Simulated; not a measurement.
Results of a calculation; reference values are marked as such.
Pa+, 90 electrons, occupied as [Rn] 5f2 7s2. Level of theory: scalar-relativistic Kohn-Sham, LDA (Slater exchange, VWN5 correlation), spin-polarised, spherical densities, point nucleus; open shells are filled with parallel spins first (spin-orbit coupling, left out, can overturn this in heavy ions); hard spherical wall at 6 bohr (a radial shooting solver on a logarithmic mesh with Libxc functionals).

Unscreened Slater integrals over Kohn-Sham orbitals (eV). They are taken over the spin-up orbitals. Empty in this configuration: 6d.

integral     value
F0(7s,7s)   7.3931
F0(7s,5f)   8.9257
G3(7s,5f)  0.87358
F0(7s,6p)   8.6998
G1(7s,6p)   1.0506
F0(7s,6s)   8.9580
G0(7s,6s)  0.45500
F0(7s,6d)   7.9628
G2(7s,6d)   3.1680
F0(5f,5f)   16.199
F2(5f,5f)   7.8690
F4(5f,5f)   5.0578
F6(5f,5f)   3.6824
F0(5f,6p)   14.243
F2(5f,6p)   6.6945
G2(5f,6p)   5.0256
G4(5f,6p)   3.6067
F0(5f,6s)   16.122
G3(5f,6s)   5.4942
F0(5f,6d)   10.674
F2(5f,6d)   3.9446
F4(5f,6d)   2.2175
G1(5f,6d)   2.8071
G3(5f,6d)   2.0052
G5(5f,6d)   1.4832
F0(6p,6p)   13.231
F2(6p,6p)   7.2240
F0(6p,6s)   14.450
G1(6p,6s)   9.0006
F0(6p,6d)   10.354
F2(6p,6d)   4.8986
G1(6p,6d)   5.2254
G3(6p,6d)   3.2836
F0(6s,6s)   16.256
F0(6s,6d)   10.794
G2(6s,6d)   2.4790
F0(6d,6d)   8.9750
F2(6d,6d)   4.8786
F4(6d,6d)   3.2811

Derived for the open shells (J is the average intra-shell exchange parameter used in DFT+U). 5f: F4/F2 = 0.643, F6/F2 = 0.468, J = (286 F2 + 195 F4 + 250 F6)/6435 = 0.6461 eV.

Run time: the calculation behind this needed 0.35 s on one thread (processor not recorded).
